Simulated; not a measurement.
C2H7BSe can be A, `CBC[SeH]`, or B, `CCB[SeH]`.

Isolated molecules relaxed with PBE0-D4/def2-TZVP; ΔE leaves out vibrations. CCSD(T)/CBS adds triple-zeta CCSD(T) − MP2 to the extrapolated MP2 energy (def2 sets, frozen cores). DFT in def2-TZVPP. B3LYP here is the variant with VWN-RPA as its local correlation; programs differ in this. For Se outer-core shells are correlated without core-valence functions, which leaves a few kJ/mol of doubt a bond. Scalar relativity is left out up to krypton. One conformer a species, not always the lowest. Close contacts that the SMILES don't draw, and that count in the energies: Se···B 2.35 Å in `CBC[SeH]`.

Q: Which is lower in electronic energy at CCSD(T)/CBS, and by how much? (Estimate.)

A: the program gave: B, by 56.9 kJ/mol.

Q: Give E(B) − E(A) in kJ/mol with ωB97M-V, r2SCAN-D4, B2PLYP, CCSD/def2-TZVPP, B3LYP, PBE-D4, CCSD(T)/def2-TZVPP. (Best estimate.)

A: Computed: ωB97M-V -53.5, r2SCAN-D4 -53.5, B2PLYP -57.8, CCSD/def2-TZVPP -58.5, B3LYP -59.8, PBE-D4 -49.7, CCSD(T)/def2-TZVPP -55.2. None reverses the order clearly.

Largest T1 diagnostic: 0.011.

In def2-TZVPP, CCSD(T) changes the Hartree–Fock value by +20.1 kJ/mol (the triples alone add +3.3 kJ/mol) and MP2 changes it by +23.7 kJ/mol. From PBE to PBE0 (25 % exact exchange), in def2-TZVPP and without D4, E(B) − E(A) moves by −3.2 kJ/mol.

Wall times of runs on species here (11 atoms): PBE-D4/def2-TZVPP single point (2 runs), 2.2 to 2.5 s each; r2SCAN-D4/def2-TZVPP single point (2 runs), 4.1 to 4.5 s each; PBE0-D4/def2-TZVP relaxation (2 runs), 18 to 21 s each; CCSD(T)/def2-TZVPP single point (2 runs), 2.2 to 2.5 min each. They ran on 4 threads of Arm Neoverse V1 or Arm Neoverse V2. The hosts were shared, and the program was a development build.
